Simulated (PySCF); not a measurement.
Electric field gradients and quadrupole coupling constants

Species: C5H11NO3Si.
Atom-mapped SMILES: `[CH3:1][C:2](=[O:3])[NH:4][SiH:5]1[O:6][CH2:7][CH2:8][CH2:9][O:10]1` (hydrogens: H11, H12, H13 on C1; H14 on N4; H15 on Si5; H16, H17 on C7; H18, H19 on C8; H20, H21 on C9)

Structure used (GFN2-xTB), in Å, numbered top down from 1:
```xyz
21
C5H11NO3Si angstrom
C      3.8709   -0.0122    0.5603
C      2.5349    0.6519    0.3180
O      2.3293    1.8325    0.4862
N      1.5446   -0.1639   -0.1067
Si     0.0006    0.5414   -0.4512
O     -0.7265   -0.6204   -1.3448
C     -2.1221   -0.7205   -1.2819
C     -2.6214   -0.7559    0.1586
C     -2.2514    0.5297    0.8909
O     -0.8616    0.7404    0.9122
H      3.7699   -0.7655    1.3391
H      4.5960    0.7330    0.8733
H      4.2163   -0.4961   -0.3510
H      1.7552   -1.1328   -0.2827
H      0.0976    1.7765   -1.2113
H     -2.5699    0.1323   -1.8066
H     -2.4013   -1.6389   -1.8072
H     -3.7030   -0.8879    0.1724
H     -2.1490   -1.5980    0.6670
H     -2.7376    1.3837    0.4038
H     -2.5804    0.4877    1.9337
```

Field gradients from the PBE0/pcSseg-1 density (PySCF, non-relativistic), principal values in atomic units, ordered |Vxx| ≤ |Vyy| ≤ |Vzz|:

```
atom      Vxx      Vyy      Vzz
  O3   0.7555   0.8535  -1.6090
  N4   0.1660   0.5301  -0.6961
  O6  -0.4240  -1.2299   1.6539
 O10  -0.4691  -1.2169   1.6860
```

Problem. Find the asymmetry η = (Vxx − Vyy)/Vzz and the couplings χ = eQV/h (234.96 MHz × Q in barn × V in au), with Q(17O) = −0.0256 b, Q(14N) = 0.02044 b.

Solution. 
```tsv
atom	environment	nucleus	η	χzz (MHz)	χxx (MHz)	χyy (MHz)
O3	amide oxygen	17O	0.06	9.68	-4.54	-5.13
N4	amide nitrogen	14N	0.52	-3.343	0.797	2.546
O6	silyl ether oxygen	17O	0.49	-9.95	2.55	7.40
O10	silyl ether oxygen	17O	0.44	-10.14	2.82	7.32
```

Problem. What is Vzz at O10 in SI units (1 au = 9.71736 × 10²¹ V/m²)?

Solution. 1.6860 au = 16.384 × 10²¹ V/m².

Problem. And the gradient at the other heavy atoms, for which no coupling is worked out here?

Solution. 
```
atom                       environment  Vzz (au)     η
  C1  methyl carbon next to a carbonyl     0.069  0.94
  C2             amide carbonyl carbon     0.446  0.43
 Si5              oxygen-bound silicon    -0.481  0.74
  C7        sp3 carbon bound to oxygen     0.383  0.19
  C8                   ring CH2 carbon    -0.035  0.09
  C9        sp3 carbon bound to oxygen     0.400  0.20
```

Problem. What couplings would deuterons (Q(2H) = 0.00286 b) have in place of the hydrogens, at this geometry?

Solution. 
```tsv
atom	bonded to	bond length (Å)	Vzz (au)	η	χzz (kHz)
H11	C1	1.088	0.3126	0.03	210
H12	C1	1.086	0.3140	0.01	211
H13	C1	1.088	0.3128	0.03	210
H14	N4	1.007	0.4174	0.16	280
H15	Si5	1.453	0.1643	0.04	110
H16	C7	1.097	0.2873	0.06	193
H17	C7	1.094	0.2928	0.06	197
H18	C8	1.090	0.3089	0.02	208
H19	C8	1.091	0.3032	0.01	204
H20	C9	1.097	0.2872	0.06	193
H21	C9	1.094	0.2923	0.06	196
```

The structure is a single GFN2-xTB conformer in the gas phase; no vibrational or solvent corrections. GFN2-xTB bond lengths can be off by several hundredths of an ångström, more for odd bonds, and the gradients follow them. With so small a basis the couplings can be 20 % off.

The run behind these numbers computed NMR shieldings as well. The run took 1.9 min wall (grids of density and orbitals included) on one thread of an Arm Neoverse N1, shared host, and the process peaked at 1.1 GiB of memory.
